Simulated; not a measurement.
The rutherfordium ion Rf6+, 98 electrons, occupied as [Rn] 5f12 (the NIST ground configuration).

Calculated with a radial shooting solver on a logarithmic mesh with Libxc functionals: scalar-relativistic Kohn-Sham, PBEsol, spin-unpolarised, spherical densities, finite nucleus; Fermi nuclear charge, rms radius 5.95 fm (estimated from 0.836 A^(1/3) + 0.57 fm).

Energy parts (eV):
total: -1046110.03
kinetic: 1308248.21
electron-nucleus: -2712218.12
Hartree: 373669.04
exchange-correlation: -15809.16

Orbitals (lengths in bohr, moments of r in powers of bohr; <r^-3> diverges for s and p1/2; r(max) is where P^2 peaks):
\begin{tabular}{lrrrrrr}
orbital & occ. & eigenvalue (eV) & r(max) & <r^4> & <r^2> & <r^-3> \\ \hline
1s & 2 & -157678.3 & 0.006355 & 9.873e-08 & 0.0001812 & - \\
2s & 2 & -31052.30 & 0.03948 & 0.00001263 & 0.002661 & - \\
2p & 6 & -24491.38 & 0.03521 & 0.00001338 & 0.002577 & 81630 \\
3s & 2 & -8198.586 & 0.1130 & 0.0004452 & 0.01714 & - \\
3p & 6 & -6425.547 & 0.1191 & 0.0005951 & 0.01950 & 20800 \\
3d & 10 & -5172.227 & 0.09804 & 0.0004698 & 0.01646 & 2028 \\
4s & 2 & -2293.816 & 0.2503 & 0.008490 & 0.07720 & - \\
4p & 6 & -1717.788 & 0.2740 & 0.01275 & 0.09389 & 5829 \\
4d & 10 & -1240.184 & 0.2764 & 0.01556 & 0.1013 & 529.8 \\
4f & 14 & -769.8465 & 0.2349 & 0.01510 & 0.09401 & 123.4 \\
5s & 2 & -605.6676 & 0.5048 & 0.1317 & 0.3077 & - \\
5p & 6 & -417.9211 & 0.5690 & 0.2282 & 0.4017 & 1568 \\
5d & 10 & -250.2370 & 0.6304 & 0.4165 & 0.5300 & 122.2 \\
5f & 12 & -95.7471 & 0.7317 & 1.471 & 0.9172 & 17.96 \\
6s & 2 & -152.8474 & 1.032 & 2.609 & 1.365 & - \\
6p & 6 & -104.9189 & 1.238 & 5.837 & 2.028 & 291.3 \\
\end{tabular}

The highest occupied level is 5f at -95.747 eV. Summed over all electrons, <r^2> = 37.62 bohr^2, which gives a Langevin (diamagnetic) susceptibility term of -29.8 x 10^-6 cm^3/mol.

Cost: the run behind this took 0.23 s (wall time) on one thread (processor not recorded).
